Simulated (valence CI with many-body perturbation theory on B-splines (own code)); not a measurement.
## Rf XLII: what the settings do

Calculated by relativistic CI+MBPT: three valence electrons over a frozen Dirac-Fock core [Kr] 4d10 4f14, radial functions for each j: 6 s, 6 p, 5 d, 3 f, 1 g, with the one-electron correlation potential Σ1, the two-electron term Σ2, the three-electron term Σ3, Breit, model QED; selected CI, second order for the rest, scaled by the run's own slope (own B-spline code, finite nucleus).

No measured spectrum was set against this ion. As an estimate, large intervals hold to a few tenths of a per cent, small ones and those within an open d or f shell to about a per cent. The list stops below the first excitations out of the core. The start configuration was taken from a lighter ion of the sequence.

The reference run has the lowest level (5s^2 5p1/2) J=1/2 and an ionisation energy of 1709.84 eV. Its largest variational space holds 1837 state functions.

Levels are named by their leading jj configuration (3d3/2^4 stands for four electrons in 3d with j = 3/2), which in mixed levels can hold well under half, so a name can repeat and another be missing. Letters in brackets count levels of one name in rising energy.

Changed runs:
A. scale of Σ1 1 → 0; scale of Σ2 1 → 0; three-electron term on → off
B. selection threshold (hartree) 2e-08 → 1e-06; hole-hole ladder in Σ2 on → off
C. size limit of the variational space 10000 → 3000; second order for the rest on → off
D. closed core [Kr] 4d10 4f14 → [Kr] 4d10 4f14 5s1 (bad on purpose)

Excitation energies of the reference run in cm⁻¹, and shifts in cm⁻¹:

```csv
Level,Reference,A,B,C
(5s 5p1/2^2) J=1/2,759348,-615,-27,0
(5s^2 5p3/2) J=3/2,1332190,-10182,-53,+0.2
(5s 5p1/2 5p3/2) J=3/2 [a],2004240,-17341,-215,-0.1
(5s 5p1/2 5p3/2) J=5/2,2059230,-13524,-148,+0.4
(5s 5p1/2 5p3/2) J=3/2 [b],2127160,-6713,-101,+0.3
(5s 5p1/2 5p3/2) J=1/2,2132680,-2717,-84,+0.5
Ionisation energy (eV),1709.84,-3.84,-0.021,-3e-05
```

Run D: It gave no result: the perturbation theory needs a core of closed shells. The program said: "the core must hold closed shells only".

Timing: 4 of the runs behind this needed 61 to 62 s of wall time each, on one thread of Arm Neoverse V2. The hosts were shared with other jobs, which can slow a run.
